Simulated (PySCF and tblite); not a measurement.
Values are calculated unless marked as measured or tabulated.
5 constitutional isomers of C4H3ClS2:

```
isomer                                       SMILES
     A  [SH:1][c:2]1[cH:3][s:4][c:5]([Cl:6])[cH:7]1
     B  [SH:1][c:2]1[cH:3][cH:4][c:5]([Cl:6])[s:7]1
     C    [SH:1][c:2]1[cH:3][s:4][cH:5][c:6]1[Cl:7]
     D  [SH:1][c:2]1[cH:3][c:4]([Cl:5])[cH:6][s:7]1
     E    [SH:1][c:2]1[s:3][cH:4][cH:5][c:6]1[Cl:7]
```

Each isomer is a Boltzmann average at 298.15 K over at most 5 conformers: GFN2-xTB geometries, energies PBE0/def2-SVP (IEF-PCM, acetonitrile) (D3(BJ) added where defined), GFN2-xTB thermal terms. Programs: PySCF with density fitting and tblite.

Task: Rank the isomers by free energy at 298.15 K.

Result: 
```csv
isomer,ΔG (kcal/mol),"ΔE, lowest conformer",conformers,largest weight %,rms dipole (D)
C,0.0,0.0,2,53,2.12
E,0.8,0.9,2,54,2.24
D,1.5,1.6,2,65,1.90
A,2.8,2.8,2,56,1.75
B,4.1,4.2,2,65,1.89
```

The minima are those of GFN2-xTB; planar forms about aryl–S or allylic bonds may be saddles in DFT.

Timing: the run behind this (10 atoms in its input) took 5 min (wall time) on one thread of Arm Neoverse V1, with a peak memory of 0.85 GiB. The host was shared with other jobs.
